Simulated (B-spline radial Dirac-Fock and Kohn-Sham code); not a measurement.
## Characteristic X-ray lines: Ac⁵⁵⁺

System: actinium as Ac⁵⁵⁺, [Ar] 3d10 4s2 4p4.

The computed values come from a radial B-spline solver: relaxed Dirac-Fock hole states (ΔSCF) with Breit and QED corrections and a finite nucleus. A line energy is the difference of two single-hole energies; the list is a selection of electric-dipole transitions between resolved j subshells. Correlation energy is missing from these numbers.

```tsv
line	energy (eV)	wavelength (Å)
Kβ3 (K-M2)	102263.8	0.12124
Kα2 (K-L2)	87695.9	0.14138
Lγ5 (L2-N1)	18390.8	0.67417
Lβ1 (L2-M4)	15855.4	0.78197
Lβ4 (L1-M2)	15328.7	0.80884
Lη (L2-M1)	14233.6	0.87107
```
